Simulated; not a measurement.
Gas-phase electronic energies from the program, PBE0-D4/def2-TZVP geometries. CCSD(T)/CBS is the MP2 limit (def2-TZVPP, def2-QZVPP) plus CCSD(T) − MP2 in def2-TZVPP, frozen cores. This one scheme is used for every species. Functionals use def2-TZVPP. B3LYP here is the variant with VWN-RPA as its local correlation; programs differ in this. HSE06 is defined as in plane-wave codes. For Br outer-core shells are correlated without core-valence functions, which leaves a few kJ/mol of doubt a bond. Scalar relativity is left out up to krypton. One conformer a species, not always the lowest.

Reaction (ligand exchange at a B–N bond): `C=NB(F)F` + HBr → `FB(F)Br` + `C=N`

```
          level  ΔE (eV)
      revPBE-D4     0.01
         B97M-V     0.02
       HSE06-D4     0.03
       PBE-QIDH     0.00
           PBE0     0.03
          B3LYP     0.09
        LC-ωPBE     0.04
CCSD/def2-TZVPP     0.00
```

Question: What does CCSD(T)/CBS give? (Estimate.)

Answer: the program gave: -0.02 eV. The listed levels differ from it by 0.03, 0.04, 0.05, 0.02, 0.05, 0.11, 0.06, 0.02 eV.

Largest T1 diagnostic among the species: 0.013.

In def2-TZVPP, CCSD(T) changes the Hartree–Fock value by −0.09 eV (the triples alone add −0.02 eV) and MP2 changes it by −0.12 eV. At CCSD(T), def2-SVP lies +0.10 eV from the extrapolated value and def2-TZVPP +0.00 eV. Leaving LDA and LC-ωPBE aside and taking each functional with its dispersion term where it has one, the values, not all of them listed here, spread over 0.11 eV, from PBE-QIDH to CAM-B3LYP-D4. LDA lies +0.11 eV from PBE without D4.

CCSD(T)/CBS has its own doubt, a few kJ/mol and more with outer-core shells, so smaller differences from it don't rank the levels.

Wall times of runs on species here (2 to 7 atoms): CCSD(T)/def2-SVP single point (4 runs), 0.45 to 3.1 s each; LC-wPBE/def2-TZVPP single point (3 runs), 0.55 to 2 s each; CCSD(T)/def2-TZVPP single point (4 runs), 0.89 to 71 s each; PBE0-D4/def2-TZVP vibrational analysis (4 runs), 3.5 to 74 s each. They ran on 2 to 4 threads of various AMD EPYC and Arm Neoverse processors (where recorded). Some hosts were shared, and the program was a development build.
